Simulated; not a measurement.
Reaction (cleavage of the Si–Al bond): `[CH3][Al]([SiH3])[Br]` + `OB(O)O[SiH3]` → `OB(O[SiH3])O[SiH3]` + `[CH3][AlH][Br]`

Isolated molecules relaxed with PBE0-D4/def2-TZVP; ΔE leaves out vibrations. CBS: MP2 limit from def2 TZ/QZ plus the TZ coupled-cluster correction, frozen cores. Functionals use def2-TZVPP. For Br outer-core shells are correlated without core-valence functions, which leaves a few kJ/mol of doubt a bond. Scalar relativity is left out up to krypton. Each species was taken in one conformer, which may not be the lowest.

```tsv
level	ΔE (eV)
PBE-D4	-0.45
PBE0-D4	-0.52
MP2/def2-QZVPP	-0.77
MP2/CBS(def2)	-0.77
```

**Question.** What does CCSD(T)/CBS give? (Estimate.)

**Answer.** The program gave: -0.69 eV. The listed levels differ from it by 0.24, 0.17, -0.08, -0.08 eV.

Largest T1 diagnostic among the species: 0.012.

In def2-TZVPP, CCSD(T) changes the Hartree–Fock value by +0.25 eV (the triples alone add +0.03 eV) and MP2 changes it by +0.17 eV. From PBE to PBE0 (25 % exact exchange), in def2-TZVPP and without D4, ΔE moves by −0.08 eV.

CCSD(T)/CBS has its own doubt, a few kJ/mol and more with outer-core shells, so smaller differences from it don't rank the levels.

Wall-clock times of runs on species here (7 to 13 atoms): PBE-D4/def2-TZVPP single point (4 runs), 1.7 to 3.7 s each on 2 to 4 threads, plus one NVIDIA H100 GPU for one of the runs; PBE0-D4/def2-TZVP vibrational analysis (2 runs), 62 s to 1.9 min each on 2 to 4 threads. They ran on AMD EPYC 7R13 or Arm Neoverse V1. The hosts and some GPUs were shared with other jobs. The program was a development build.
